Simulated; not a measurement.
Ionisation ladder of chromium, from Cr to Cr8+. Each ion is in the ground configuration listed by NIST, and IE = E(next ion) - E(this ion). Method: scalar-relativistic Kohn-Sham, PBE, spin-polarised, spherical densities, point nucleus; open shells are filled with parallel spins first; computed with a radial shooting solver on a logarithmic mesh with Libxc functionals.

Cr: configuration [Ar] 3d5 4s1; E (hartree) -1050.72799; IE, Delta-SCF (eV) 7.396; IE, NIST (eV) 6.767; kind exp.; error (eV) +0.629
Cr+: configuration [Ar] 3d5; E (hartree) -1050.45620; IE, Delta-SCF (eV) 17.254; IE, NIST (eV) 16.486; kind exp.; error (eV) +0.768
Cr2+: configuration [Ar] 3d4; E (hartree) -1049.82211; IE, Delta-SCF (eV) 32.063; IE, NIST (eV) 30.96; kind exp.; error (eV) +1.104
Cr3+: configuration [Ar] 3d3; E (hartree) -1048.64380; IE, Delta-SCF (eV) 49.560; IE, NIST (eV) 49.16; kind semi-emp.; error (eV) +0.400
Cr4+: configuration [Ar] 3d2; E (hartree) -1046.82250; IE, Delta-SCF (eV) 69.261; IE, NIST (eV) 69.46; kind semi-emp.; error (eV) -0.199
Cr5+: configuration [Ar] 3d1; E (hartree) -1044.27722; IE, Delta-SCF (eV) 90.856; IE, NIST (eV) 90.635; kind exp.; error (eV) +0.221
Cr6+: configuration [Ar]; E (hartree) -1040.93833; IE, Delta-SCF (eV) 160.53; IE, NIST (eV) 160.3; kind semi-emp.; error (eV) +0.2
Cr7+: configuration [Ne] 3s2 3p5; E (hartree) -1035.03911; IE, Delta-SCF (eV) 184.73; IE, NIST (eV) 184.8; kind semi-emp.; error (eV) 0.0
Cr8+: configuration [Ne] 3s2 3p4; E (hartree) -1028.25056; IE, Delta-SCF (eV) 209.20; IE, NIST (eV) 209.5; kind semi-emp.; error (eV) -0.3

Reference values: NIST Atomic Spectra Database (exp. = measured, semi-emp. = semi-empirical, theory = theoretical value adopted there). The ionisation energy per charge of the ion left behind rises most, in proportion, at Cr6+ ([Ar]), from 15.143 to 22.932 eV. Against the entries that are not theoretical the mean signed error is +2.0 % and the largest +9.3 %. Open shells are spherical and high-spin; term and fine-structure splittings are not resolved.

Timing: 10 timed runs behind this took 0.09 to 2.7 s of wall time each (median 0.12 s), on one thread (processor not recorded).
